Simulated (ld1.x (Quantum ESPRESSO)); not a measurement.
Scattering properties, PAW potential for nickel (Ni)

nickel (Ni), PAW, made with ld1.x (Quantum ESPRESSO) 7.5 (LDA (PZ), scalar-relativistic). Core [Ne], reference 3s2 3p6 3d8 4s2 4p0. Waves: 3s (bound): rcut 1.35, rcutus 1.60 bohr; 4s (bound): rcut 1.35, rcutus 1.60 bohr; 3p (bound): rcut 1.10, rcutus 1.20 bohr; 4p (bound, empty): rcut 1.10, rcutus 1.20 bohr; 3d (bound): rcut 1.30, rcutus 1.45 bohr; 3d channel at 1.6 Ry: rcut 1.30, rcutus 1.45 bohr. Local part: all-electron potential smoothed inside 1.50 bohr (lloc = -1). Core correction: Bessel-smoothed model core, default radius (core density twice the valence density). Augmentation charge: PSQ, inside the norm-conserving radii.

The phase is arctan(r·u′/u) with u = r·R(r), unwrapped; energies in Ry, scanned from -10 to 5 Ry. A pole is an energy at which the radial function vanishes at the test radius. The pseudo phase is shifted by a multiple of π to meet the all-electron one at the reference energy, and phase errors are pseudo minus all-electron; the curves can meet again beyond the range given. Levels narrower than the energy grid can be missing from the lists of poles.

Q: For each channel, where are the poles, and over which energies does the pseudopotential scatter like the atom?

A:

```csv
channel,radius (bohr),reference energy (Ry),"poles, all-electron","poles, pseudo",unbroken range about the reference energy with phases within 0.05 rad,phase error 1 Ry above the reference energy (rad)
s,1.75,-0.43,-8.00,"-9.89, -8.03, 3.11",-4.4 to 0.2,-0.124
p,1.75,-0.10,-5.03,-5.03,the whole range,-0.000
d,1.75,-0.67,-0.12,-0.12,the whole range,+0.000
```

The ghost test of this file was not conclusive. Its overlap operator is not positive definite in a basis up to 400 Ry (lowest eigenvalue s -0.84), so the file is unfit for use: the generalised eigenproblem breaks down once the basis is large enough, and its test numbers describe a broken file.

Phases in the p channel:

```csv
E (Ry),all-electron,pseudo
-10.00,1.374,1.374
-9.76,1.371,1.371
-9.52,1.367,1.367
-9.28,1.363,1.363
-9.04,1.359,1.359
-8.80,1.355,1.355
-8.56,1.351,1.351
-8.32,1.345,1.345
-8.08,1.340,1.340
-7.84,1.333,1.333
-7.60,1.326,1.326
-7.36,1.318,1.318
-7.12,1.308,1.308
-6.88,1.296,1.296
-6.64,1.280,1.280
-6.40,1.258,1.258
-6.16,1.225,1.225
-5.92,1.165,1.165
-5.68,1.015,1.015
-5.44,0.141,0.140
-5.20,-1.385,-1.385
-4.96,-1.612,-1.612
-4.72,-1.689,-1.689
-4.48,-1.730,-1.730
-4.24,-1.757,-1.757
-4.00,-1.778,-1.778
-3.76,-1.795,-1.795
-3.52,-1.810,-1.810
-3.28,-1.824,-1.824
-3.04,-1.838,-1.838
-2.80,-1.852,-1.852
-2.56,-1.866,-1.866
-2.32,-1.881,-1.881
-2.08,-1.897,-1.897
-1.84,-1.914,-1.914
-1.60,-1.933,-1.933
-1.36,-1.954,-1.954
-1.12,-1.977,-1.977
-0.88,-2.003,-2.003
-0.64,-2.032,-2.032
-0.40,-2.067,-2.067
-0.16,-2.107,-2.107
0.08,-2.155,-2.155
0.32,-2.213,-2.213
0.56,-2.284,-2.284
0.80,-2.371,-2.371
1.04,-2.481,-2.481
1.28,-2.619,-2.619
1.52,-2.790,-2.790
1.76,-2.995,-2.996
2.00,-3.224,-3.225
2.24,-3.457,-3.458
2.48,-3.669,-3.670
2.72,-3.849,-3.850
2.96,-3.994,-3.996
3.20,-4.110,-4.111
3.44,-4.203,-4.204
3.68,-4.277,-4.278
3.92,-4.337,-4.338
4.16,-4.388,-4.388
4.40,-4.429,-4.431
4.64,-4.465,-4.466
4.88,-4.496,-4.497
```

The calculation behind this needed 2.7 s on one thread (processor not recorded).
